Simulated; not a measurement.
`B/C=C(/B)CF` + `N=CF` → `F/C=N\CF` + `B/C=C/B`  (substitution at a C–C bond)

Isolated molecules relaxed with PBE0-D4/def2-TZVP; ΔE leaves out vibrations. CCSD(T)/CBS adds triple-zeta CCSD(T) − MP2 to the extrapolated MP2 energy (def2 sets, frozen cores). This one scheme is used for every species. Double bonds are as drawn, so ΔE can hold a change between cis and trans. Functionals use def2-TZVPP. One conformer a species, not always the lowest. Close contacts that the SMILES don't draw, and that count in the energies: F···B 1.81 Å in `B/C=C(/B)CF`.

`B/C=C(/B)CF`:

Z-matrix (Å, degrees):
```
B
F 1 1.810
C 1 1.555 2 92.5
H 1 1.200 2 100.7 3 119.7
H 1 1.200 2 100.7 3 -119.7
C 2 1.441 1 109.7 3 0.0
C 3 1.353 1 118.0 2 0.0
H 3 1.087 1 123.8 2 180.0
H 6 1.091 2 105.2 1 -121.9
H 6 1.092 2 105.2 1 121.8
B 7 1.522 3 123.7 1 180.0
H 11 1.199 7 121.8 3 -179.9
H 11 1.196 7 118.7 3 0.0
```

`N=CF`:

```xyz
5

N    -0.571    0.733   -0.221
C     0.220   -0.128    0.197
F     0.928    0.099    1.298
H    -1.034    0.411   -1.067
H     0.457   -1.114   -0.207
```

`F/C=N\CF`:

Cartesian coordinates in Å:
```
F -1.823 -0.597 0.380
C -1.004 0.378 0.785
N 0.156 0.579 0.398
C 0.902 -0.149 -0.550
F 0.266 -1.228 -1.127
H -1.489 1.006 1.528
H 1.805 -0.523 -0.058
H 1.188 0.534 -1.356
```

`B/C=C/B`:

```xyz
10

B    -0.751   -1.600    0.883
C    -0.621   -0.279    0.093
C     0.583    0.179   -0.317
B     0.762    1.629   -0.819
H     0.119   -2.417    0.792
H    -1.684   -1.808    1.602
H    -1.479    0.378   -0.058
H     1.440   -0.479   -0.168
H     1.824    2.179   -0.773
H    -0.192    2.220   -1.234
```

| species | ωB97X-V energy (Eh) |
| --- | --- |
| `B/C=C(/B)CF` | -268.03450 |
| `N=CF` | -193.90151 |
| `F/C=N\CF` | -332.46084 |
| `B/C=C/B` | -129.45760 |

(1) Work out ΔE.

Largest T1 diagnostic among the species: 0.013.

Answers

(1) ΔE = (-332.46084) + (-129.45760) − (-268.03450) − (-193.90151) = 0.01757 Eh = +11.0 kcal/mol. CCSD(T)/CBS gives +11.0 kcal/mol.

The D4 term adds +1.4 kcal/mol with B3LYP and +0.8 kcal/mol with PBE0; it sums over pairs of atoms, weighted by their polarisabilities, and B3LYP, whose exchange is more repulsive, gets the larger term. In def2-TZVPP, CCSD(T) changes the Hartree–Fock value by +7.3 kcal/mol (the triples alone add +1.0 kcal/mol) and MP2 changes it by +7.8 kcal/mol.

B3LYP here is the variant with VWN-RPA as its local correlation; programs differ in this.

Wall times of runs on species here (5 to 13 atoms): PBE0-D4/def2-TZVPP single point (4 runs), 0.75 to 3.7 s each on 2 to 4 threads; wB97X-V/def2-TZVPP single point (4 runs), 2.4 to 9.5 s each on 2 to 4 threads; PBE0-D4/def2-TZVP relaxation (4 runs), 7 to 61 s each on 2 to 4 threads; CCSD(T)/def2-TZVPP single point (4 runs), 5.5 s to 5.2 min each on 2 to 4 threads; PBE0-D4/def2-TZVP vibrational analysis (3 runs), 18 s to 2 min each on 2 threads. They ran on various AMD EPYC and Arm Neoverse processors. The hosts were shared with other jobs. The program was a development build.
